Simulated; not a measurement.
Isoelectronic series with 11 electrons, all held in the configuration [Ne] 3s1, which need not be the ground one along the series. All-electron calculation, Dirac Kohn-Sham, PBE, spin-unpolarised, spherical densities, point nucleus. Program: a radial shooting solver on a logarithmic mesh with Libxc functionals. Total energies (hartree) and orbital eigenvalues (hartree) (* marks an orbital that is empty in some or all of the ions):

| ion | E (hartree) | 3p3/2* | 3p1/2* | 3s1/2 | 2p3/2 | 2p1/2 | 2s1/2 |
|---|---|---|---|---|---|---|---|
| Ir66+ | -12393.5561 | -263.8712 | -280.8371 | -286.8578 | -614.6435 | -676.5287 | -693.9087 |
| Pt67+ | -12757.9873 | -271.8424 | -289.8847 | -296.0339 | -632.6845 | -698.4115 | -716.1652 |
| Au68+ | -13129.2464 | -279.9397 | -299.1151 | -305.3950 | -650.9978 | -720.7654 | -738.9003 |
| Hg69+ | -13507.4487 | -288.1635 | -308.5313 | -314.9443 | -669.5843 | -743.6002 | -762.1242 |
| Tl70+ | -13892.7145 | -296.5144 | -318.1366 | -324.6851 | -688.4446 | -766.9261 | -785.8474 |
| Pb71+ | -14285.1695 | -304.9927 | -327.9343 | -334.6210 | -707.5794 | -790.7537 | -810.0809 |
| Bi72+ | -14684.9454 | -313.5990 | -337.9278 | -344.7554 | -726.9895 | -815.0944 | -834.8365 |
| Po73+ | -15092.1797 | -322.3337 | -348.1210 | -355.0923 | -746.6755 | -839.9597 | -860.1261 |
| At74+ | -15507.0168 | -331.1974 | -358.5175 | -365.6355 | -766.6382 | -865.3621 | -885.9625 |

Run times: 9 timed runs behind this took 0.11 s of wall time each, on one thread (processor not recorded).
